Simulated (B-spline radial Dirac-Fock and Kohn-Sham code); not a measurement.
# X-ray form factors of americium in several charge states

Method: configuration-average Dirac-Fock orbitals. Computed with a B-spline atomic structure program.

Configurations: Am¹⁷⁺ [Xe] 4f14 5d10; Am¹⁸⁺ [Xe] 4f14 5d9; Am¹⁹⁺ [Xe] 4f14 5d8; Am²⁰⁺ [Xe] 4f14 5d7; Am²³⁺ [Xe] 4f14 5d4; Am²⁴⁺ [Xe] 4f14 5d3. The first column is f₀ of Am¹⁷⁺, the others are differences from it.

```
s (Å⁻¹)   Am¹⁷⁺  Δ Am¹⁸⁺  Δ Am¹⁹⁺  Δ Am²⁰⁺  Δ Am²³⁺  Δ Am²⁴⁺
      0  78.000   -1.000   -2.000   -3.000   -6.000   -7.000
    0.1  76.893   -0.939   -1.880   -2.823   -5.664   -6.614
    0.2  73.760   -0.773   -1.553   -2.340   -4.744   -5.557
    0.3  69.103   -0.547   -1.108   -1.681   -3.472   -4.091
    0.4  63.589   -0.317   -0.651   -1.000   -2.136   -2.544
    0.5  57.867   -0.127   -0.269   -0.426   -0.984   -1.199
    0.7  47.579   +0.065   +0.125   +0.179   +0.305   +0.333
    0.9  39.839   +0.065   +0.133   +0.203   +0.425   +0.502
    1.1  34.138   +0.010   +0.023   +0.039   +0.110   +0.141
    1.4  27.577   -0.029   -0.059   -0.090   -0.183   -0.213
```
